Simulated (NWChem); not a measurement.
InAsH4F2; SMILES of its parts [AsH3].[InH]([F])[F]

```xyz
8

In    -0.0079    -1.0364     0.2331
H     -0.2562    -1.6230     1.8100
F      1.6059    -1.3805    -0.8324
F     -1.4775    -0.5811    -1.0207
As     0.0596     1.7901    -0.0920
H     -1.2651     2.4719     0.1397
H      0.1855     2.0744    -1.5648
H      0.9539     2.9013     0.4155
```
Atoms are numbered in this order, from 1.

Results from NWChem. STO-3G and 3-21G are far too small for this property and stand as cheap habits. Structure relaxed at the PBE0/def2-SVP level. Not confirmed as a minimum by frequencies. def2 effective core potentials on In; no spin-orbit coupling. Field at 589 nm.

For level B3LYP/STO-3G (all-electron, non-relativistic):

```yaml
isotropic polarisability (bohr³): 33.7
anisotropy (bohr³): 13.1
```

Task: What are these values for level B3LYP/def2-SVP (core potentials)?

Result: 
| Quantity | Result |
|---|---|
| isotropic polarisability (bohr³) | 61.2 |
| anisotropy (bohr³) | 23.6 |
